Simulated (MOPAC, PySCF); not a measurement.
In6P6 cluster started as a hexagonal prism, neutral singlet in the gas phase. The multiplicity was assumed; other spin states weren't computed. In the def2 sets core potentials replace the inner electrons of In. The geometry has D3d symmetry (within 0.05 Å) and had no frequency check at the DFT level, so a distortion to lower symmetry isn't ruled out.

Cartesian coordinates (Å):
```xyz
12

In     2.1069    -0.0039     1.1603
P      1.3896     2.4063     1.4132
In    -1.0566     1.8252     1.1571
P     -2.7863    -0.0016     1.3977
In    -1.0589    -1.8293     1.1489
P      1.3867    -2.4144     1.4021
P      2.7864     0.0015    -1.3976
In     1.0587     1.8291    -1.1490
P     -1.3868     2.4145    -1.4021
In    -2.1065     0.0039    -1.1604
P     -1.3897    -2.4065    -1.4130
In     1.0565    -1.8250    -1.1574
```
Charge 0, spin multiplicity 1.

All levels are single points at this geometry (PBE0-D3(BJ)/def2-SVP); Pople sets use spherical d functions. Orbital energies aren't observables, and empty levels follow the basis.

| level | HOMO (eV) | LUMO (eV) | gap (eV) | dipole (D) | vertical IE, Delta-SCF (eV) |
|---|---|---|---|---|---|
| CAM-B3LYP-D3(BJ)/def2-SVP in PySCF | -6.84 | -3.43 | 3.41 | 0.00 | 7.30 |
| PBE-D3(BJ)/def2-SVP in PySCF | -5.14 | -4.81 | 0.33 | 0.00 | – |
| PBE0-D3(BJ)/def2-SVP in PySCF | -5.95 | -4.27 | 1.68 | 0.00 | 7.19 |
| B3LYP/6-31G* (LANL2DZ on In) in PySCF | -5.86 | -4.27 | 1.59 | 0.00 | 7.21 |
| PBE/6-31G* (LANL2DZ on In) in PySCF | -5.32 | -4.80 | 0.52 | 0.00 | – |
| HF/6-31G* (LANL2DZ on In) in PySCF | -7.81 | -1.78 | 6.03 | 0.00 | – |
| AM1 in MOPAC | -9.00 | -3.83 | 5.17 | 0.00 | – |
| PM3 in MOPAC | -8.48 | -5.47 | 3.00 | 0.01 | – |
| PM6 in MOPAC | -9.09 | -1.39 | 7.70 | 0.00 | – |
| PM7 in MOPAC | -11.65 | -4.54 | 7.11 | 0.00 | – |
